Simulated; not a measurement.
Question: Spin polarisation of the 3d2 shell in Ti+. Start: [Ar] 3d(up 1, down 1) 4s(up 0.5, down 0.5); electrons of 3d are moved from spin down to spin up, other shells keep equal spins. Method: scalar-relativistic Kohn-Sham, r2SCAN, spin-polarised, spherical densities, finite nucleus; meta-GGA in the generalised Kohn-Sham scheme; Fermi nuclear charge, rms radius of each element as measured or else 0.836 A^(1/3) + 0.57 fm; computed with a radial shooting solver on a logarithmic mesh with Libxc functionals. Estimate the energy gained and the exchange splitting at a moment of 2 Bohr magnetons.

Answer: At moment 2 the spin-polarisation energy is -1.137 eV and the 3d exchange splitting 2.280 eV, that is 1.140 eV per Bohr magneton; E = -I m^2/4 would give I = 1.137 eV.

Of two timed runs behind this, the shorter took 0.16 s of wall time and the longer 0.18 s, on one thread (processor not recorded).
